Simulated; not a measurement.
Results of a calculation; reference values are marked as such.
Species: Fr40+. Configuration: [Kr] 4d10 4f1 (the NIST ground configuration). Code: a radial shooting solver on a logarithmic mesh with Libxc functionals. Model: non-relativistic Kohn-Sham, LDA (Slater exchange, Perdew-Wang correlation), spin-unpolarised, spherical densities, point nucleus; relativity is left out, which matters for an element this heavy.

Unscreened Slater integrals over Kohn-Sham orbitals (cm^-1).

\begin{tabular}{lr}
integral & value \\ \hline
F0(4f,4f) & 613660 \\
F2(4f,4f) & 329690 \\
F4(4f,4f) & 216380 \\
F6(4f,4f) & 158730 \\
F0(4f,4d) & 578850 \\
F2(4f,4d) & 288200 \\
F4(4f,4d) & 186840 \\
G1(4f,4d) & 288490 \\
G3(4f,4d) & 201250 \\
G5(4f,4d) & 148560 \\
F0(4f,4p) & 568000 \\
F2(4f,4p) & 282680 \\
G2(4f,4p) & 211280 \\
G4(4f,4p) & 157850 \\
F0(4f,4s) & 564970 \\
G3(4f,4s) & 175920 \\
F0(4d,4d) & 559240 \\
F2(4d,4d) & 286030 \\
F4(4d,4d) & 194800 \\
F0(4d,4p) & 549470 \\
F2(4d,4p) & 281930 \\
G1(4d,4p) & 343230 \\
G3(4d,4p) & 221770 \\
F0(4d,4s) & 546460 \\
G2(4d,4s) & 261930 \\
F0(4p,4p) & 542020 \\
F2(4p,4p) & 283730 \\
F0(4p,4s) & 539220 \\
G1(4p,4s) & 363720 \\
F0(4s,4s) & 536820 \\
\end{tabular}

Derived for the open shells (J is the average intra-shell exchange parameter used in DFT+U). 4f: F4/F2 = 0.656, F6/F2 = 0.481, J = (286 F2 + 195 F4 + 250 F6)/6435 = 27380 cm^-1.

Time and hardware: the run behind this took 0.12 s of wall time on one thread (processor not recorded).
